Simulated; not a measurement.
Ideal-gas functions of `[OH][Ge]([Cl])[Cl]` radical at 298.15 K and 1 bar, from a frequency run at PBE0-D4/def2-TZVP.

Molar mass 160.52 g/mol, point group C1 (symmetry number 1), electronic degeneracy 2, moments of inertia 125.477, 241.892, 330.5 u Å². Harmonic wavenumbers (cm⁻¹, unscaled): 125, 158, 202, 259, 393, 425, 707, 899, 3858.

Use S(trans) = R[1.5 ln M + 2.5 ln T − 1.1517]; rotational temperatures θ = 24.2544 K / I; S(rot) = R[ln(√π/σ · √(T³/θAθBθC)) + 1.5]; for each mode x = 1.438777 ν̃/T, S = R[x/(eˣ − 1) − ln(1 − e⁻ˣ)] and H = RT x/(eˣ − 1); 1 cm⁻¹ = 0.0119627 kJ/mol; R = 8.31446 J/(mol·K).

Question: By hand: the entropy, in J/(mol·K).

Answer: Translation 172.2. Rotation: θ = 0.1933, 0.1003, 0.0734 K, giving 115.5. Vibration, mode by mode: 12.64, 10.77, 8.85, 6.98, 4.14, 3.66, 1.25, 0.59, 0.00, in all 48.9. Electronic 5.8. Sum 342.4 J/(mol·K).

Question: By hand: H − E and G − E in kJ/mol, counted from the electronic energy.

Answer: Zero-point energy ½ × 7026 × 0.0119627 = 42.0; thermal vibration 8.2; translation, rotation and pV give 4 RT = 9.9. H − E = 60.1 kJ/mol, and G − E = 60.1 − 298.15 × 342.4/1000 = -42.0 kJ/mol.

Vibration gives 14 % of the entropy, 12.6 J/(mol·K) of it from the mode under 150 cm⁻¹: soft modes count most, and the harmonic formula is weakest for them. The sum counts one conformer and one mirror image; others add a mixing term.

Wall-clock times of runs on this molecule (5 atoms): PBE0-D4/def2-TZVP relaxation, 42 s; PBE0-D4/def2-TZVP vibrational analysis, 73 s. They ran on 4 threads of Arm Neoverse V1. The hosts were shared with other jobs. The program was a development build.
